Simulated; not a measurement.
Reaction (ligand exchange at the Si–O bond): `OC(Cl)O[SiH3]` + `N=C(F)CN` → `NC/C(F)=N/[SiH3]` + `OC(O)Cl`

Computed with an electronic-structure code on PBE0-D4/def2-TZVP structures; ΔE is electronic, products minus reactants. CBS: MP2 limit from def2 TZ/QZ plus the TZ coupled-cluster correction, frozen cores. DFT in def2-TZVPP. B3LYP here is the variant with VWN-RPA as its local correlation; programs differ in this. One conformer a species, not always the lowest.

`OC(Cl)O[SiH3]`:

Cartesian coordinates in Å:
```
O 1.578 -0.461 0.540
C 0.451 -1.071 0.061
Cl 0.159 -2.644 0.891
O -0.686 -0.319 0.222
Si -0.853 1.209 -0.417
H 1.468 -0.315 1.488
H 0.642 -1.316 -0.986
H -0.119 2.212 0.392
H -2.305 1.484 -0.381
H -0.337 1.221 -1.810
```

`N=C(F)CN`:

```xyz
10

N    -0.229   -1.201    1.089
C    -0.753   -0.430    0.262
F    -2.081   -0.424    0.003
C    -0.038    0.593   -0.566
N     1.385    0.677   -0.374
H    -0.915   -1.809    1.532
H    -0.264    0.381   -1.617
H    -0.503    1.563   -0.362
H     1.588    0.873    0.599
H     1.810   -0.223   -0.565
```

`NC/C(F)=N/[SiH3]`:

Cartesian coordinates in Å:
```
N -0.390 0.146 2.317
C -0.910 0.883 1.199
C -0.400 0.477 -0.154
F -0.973 1.255 -1.112
N 0.413 -0.418 -0.410
Si 1.074 -0.978 -1.912
H 0.620 0.223 2.341
H -0.587 -0.841 2.202
H -2.003 0.807 1.172
H -0.701 1.951 1.320
H 0.580 -0.260 -3.117
H 0.732 -2.417 -2.026
H 2.547 -0.827 -1.821
```

`OC(O)Cl`:

Cartesian coordinates in Å:
```
O 0.872 -0.227 0.821
C -0.140 -0.308 -0.118
O -0.322 0.854 -0.817
Cl -1.607 -0.769 0.806
H 1.683 -0.012 0.346
H 0.017 -1.098 -0.854
H -0.504 1.559 -0.183
```

Task: Is it downhill or uphill in electronic energy at CCSD(T)/CBS, and by how much? (Best estimate.)

Result: Computed: Uphill: ΔE = +40.9 kJ/mol.

Task: What do these levels give: ωB97X-V, ωB97M-V, B2PLYP, PBE, r2SCAN, B3LYP, SCS-MP2/def2-TZVPP, CCSD/def2-TZVPP, MP2/def2-QZVPP, SCS-MP2/def2-QZVPP, HF/CBS(def2), MP2/CBS(def2)? (Best estimate.)

Result: Computed: ωB97X-V 40.6, ωB97M-V 40.3, B2PLYP 40.2, PBE 33.1, r2SCAN 38.1, B3LYP 39.2, SCS-MP2/def2-TZVPP 42.2, CCSD/def2-TZVPP 42.9, MP2/def2-QZVPP 39.4, SCS-MP2/def2-QZVPP 41.8, HF/CBS(def2) 46.5, MP2/CBS(def2) 38.8 kJ/mol.

Largest T1 diagnostic among the species: 0.013.

In def2-TZVPP, CCSD(T) changes the Hartree–Fock value by −4.2 kJ/mol (the triples alone add −1.1 kJ/mol) and MP2 changes it by −6.3 kJ/mol.

Wall-clock times of runs on species here (7 to 13 atoms): PBE0-D4/def2-TZVPP single point (4 runs), 1.7 to 3.1 s each on 2 to 4 threads, plus one NVIDIA H100 GPU for one of the runs; B97M-V/def2-TZVPP single point (3 runs), 6.5 to 9.5 s each on 2 to 4 threads; PBE0-D4/def2-TZVP relaxation (4 runs), 17 to 63 s each on 2 to 4 threads, plus one NVIDIA H100 GPU for one of the runs; PBE0-D4/def2-TZVP vibrational analysis (3 runs), 63 s to 2.3 min each on 2 to 4 threads. They ran on various AMD EPYC and Arm Neoverse processors. The hosts and some GPUs were shared with other jobs. The program was a development build.
